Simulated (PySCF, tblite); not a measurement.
Isomers of C6H9NO2Si. Method: GFN2-xTB as coded in tblite; computed harmonic values from a numerical Hessian at the method's own geometry, unscaled. Errors from tens to a few hundred cm⁻¹ against measured bands are possible. Modes of hydrogen on silicon can be 10 to 20 % off. One conformer each.

Electronic energies: PBE0/pcSseg-1 single points on the GFN2-xTB geometries (PySCF, gas phase).

```json
{"SMILES": "CC[Si@@H]1C(=O)C=C1NC=O", "electronic energy, lowest = 0 (kcal/mol)": "10.1"}
{"SMILES": "C=NC1=CCO[SiH2]C(=O)C1", "electronic energy, lowest = 0 (kcal/mol)": "27.2"}
{"SMILES": "[H]/N=C(\\C#C)C(=C)O[SiH2]OC", "electronic energy, lowest = 0 (kcal/mol)": "38.3"}
{"SMILES": "N#CC[C@H]1C[SiH2]CC(=O)O1", "electronic energy, lowest = 0 (kcal/mol)": "0.0"}
{"SMILES": "[H]/N=C/C(=C)O[Si@H](C#C)OC", "electronic energy, lowest = 0 (kcal/mol)": "35.3"}
{"SMILES": "C/C=C(\\C#N)O[SiH2]C(C)=O", "electronic energy, lowest = 0 (kcal/mol)": "18.5"}
{"SMILES": "COC/C=C/[Si@@H](C#N)C=O", "electronic energy, lowest = 0 (kcal/mol)": "49.0"}
```

Task: How do GFN2-xTB zero-point energies change the relative energies?

Result: 
```json
{"SMILES": "N#CC[C@H]1C[SiH2]CC(=O)O1", "ZPE (kcal/mol)": "86.6", "of it from modes above 1550 cm⁻¹": "42.3", "electronic (kcal/mol)": "0.0", "with ZPE, lowest = 0 (kcal/mol)": "0.0", "lowest mode (cm⁻¹)": "49", "rings": "1"}
{"SMILES": "CC[Si@@H]1C(=O)C=C1NC=O", "ZPE (kcal/mol)": "87.3", "of it from modes above 1550 cm⁻¹": "45.4", "electronic (kcal/mol)": "10.1", "with ZPE, lowest = 0 (kcal/mol)": "10.7", "lowest mode (cm⁻¹)": "38", "rings": "1"}
{"SMILES": "C/C=C(\\C#N)O[SiH2]C(C)=O", "ZPE (kcal/mol)": "84.2", "of it from modes above 1550 cm⁻¹": "45.1", "electronic (kcal/mol)": "18.5", "with ZPE, lowest = 0 (kcal/mol)": "16.1", "lowest mode (cm⁻¹)": "23", "rings": "0"}
{"SMILES": "C=NC1=CCO[SiH2]C(=O)C1", "ZPE (kcal/mol)": "85.8", "of it from modes above 1550 cm⁻¹": "43.7", "electronic (kcal/mol)": "27.2", "with ZPE, lowest = 0 (kcal/mol)": "26.3", "lowest mode (cm⁻¹)": "40", "rings": "1"}
{"SMILES": "[H]/N=C/C(=C)O[Si@H](C#C)OC", "ZPE (kcal/mol)": "85.1", "of it from modes above 1550 cm⁻¹": "46.5", "electronic (kcal/mol)": "35.3", "with ZPE, lowest = 0 (kcal/mol)": "33.8", "lowest mode (cm⁻¹)": "35", "rings": "0"}
{"SMILES": "[H]/N=C(\\C#C)C(=C)O[SiH2]OC", "ZPE (kcal/mol)": "84.4", "of it from modes above 1550 cm⁻¹": "45.7", "electronic (kcal/mol)": "38.3", "with ZPE, lowest = 0 (kcal/mol)": "36.1", "lowest mode (cm⁻¹)": "37", "rings": "0"}
{"SMILES": "COC/C=C/[Si@@H](C#N)C=O", "ZPE (kcal/mol)": "84.5", "of it from modes above 1550 cm⁻¹": "45.0", "electronic (kcal/mol)": "49.0", "with ZPE, lowest = 0 (kcal/mol)": "46.9", "lowest mode (cm⁻¹)": "15", "rings": "0"}
```

The zero-point energies span 3.1 kcal/mol, from `C/C=C(\C#N)O[SiH2]C(C)=O` to `CC[Si@@H]1C(=O)C=C1NC=O`. The order is unchanged.

Task: And how do the electronic energies of GFN2-xTB itself compare?

Result: `N#CC[C@H]1C[SiH2]CC(=O)O1` 6.6; `CC[Si@@H]1C(=O)C=C1NC=O` 31.6; `C/C=C(\C#N)O[SiH2]C(C)=O` 9.4; `C=NC1=CCO[SiH2]C(=O)C1` 3.5; `[H]/N=C/C(=C)O[Si@H](C#C)OC` 15.4; `[H]/N=C(\C#C)C(=C)O[SiH2]OC` 0.0; `COC/C=C/[Si@@H](C#N)C=O` 80.9 kcal/mol, lowest = 0. Against the energies above, taken from the same isomer `N#CC[C@H]1C[SiH2]CC(=O)O1`, the largest difference is 44.9 kcal/mol.

Task: What do entropy and thermal enthalpy add at 298.15 K and 1 bar (rigid rotor, harmonic oscillator, one conformer each)?

Result: 
```csv
SMILES,point group,symmetry number,S (cal/(mol K)),H − H(0) (kcal/mol),ZPE + H − H(0) − TS (kcal/mol)
N#CC[C@H]1C[SiH2]CC(=O)O1,C1,1,101.3,7.21,63.7
CC[Si@@H]1C(=O)C=C1NC=O,C1,1,107.1,7.88,63.2
C=NC1=CCO[SiH2]C(=O)C1,C1,1,102.5,7.41,62.6
[H]/N=C/C(=C)O[Si@H](C#C)OC,C1,1,115.8,8.83,59.4
[H]/N=C(\C#C)C(=C)O[SiH2]OC,Cs,1,111.0,8.45,59.8
```

Not tabulated: `C/C=C(\C#N)O[SiH2]C(C)=O` (lowest mode only 23 cm⁻¹); `COC/C=C/[Si@@H](C#N)C=O` (lowest mode only 15 cm⁻¹).

Wall-clock times with 19 atoms in the input: PBE0/pcSseg-1 NMR shielding in PySCF (7 runs), 36 s to 2.3 min each. They ran on one thread of various Arm Neoverse and Intel Xeon processors. The hosts were shared with other jobs, which can slow a run.
